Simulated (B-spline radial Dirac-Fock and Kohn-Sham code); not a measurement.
**Relativistic shifts of the levels of Lr⁶²⁺**

System: the Lr⁶²⁺ ion in the configuration [Kr] 4d5.

Both columns are ΔSCF binding energies of the configuration average from a radial finite-basis atomic code: non-relativistic Hartree-Fock with a point nucleus, and Dirac-Fock with a finite nucleus and the Coulomb interaction alone, averaged over the two j levels with weights 2j+1.

```tsv
shell	Hartree-Fock (eV)	Dirac-Fock (eV)	shift (eV)	shift (%)
1s	131308.8	157750.9	+26442.13	+20.14
2s	26412.5	33930.3	+7517.73	+28.46
2p	25733.0	28393.0	+2660.08	+10.34
3s	9461.3	11524.9	+2063.58	+21.81
3p	9134.5	9966.7	+832.19	+9.11
3d	8539.4	8558.9	+19.53	+0.23
4s	4606.3	5335.9	+729.57	+15.84
4p	4444.5	4756.1	+311.60	+7.01
4d	4176.1	4213.7	+37.63	+0.90
```

Relativity binds 1s, 2s, 2p, 3s, 3p, 3d, 4s, 4p, 4d more strongly, among those listed most of all 2s in relative terms.

Values without a named source are computed, but for edge energies of neutral atoms, which are taken from tables.
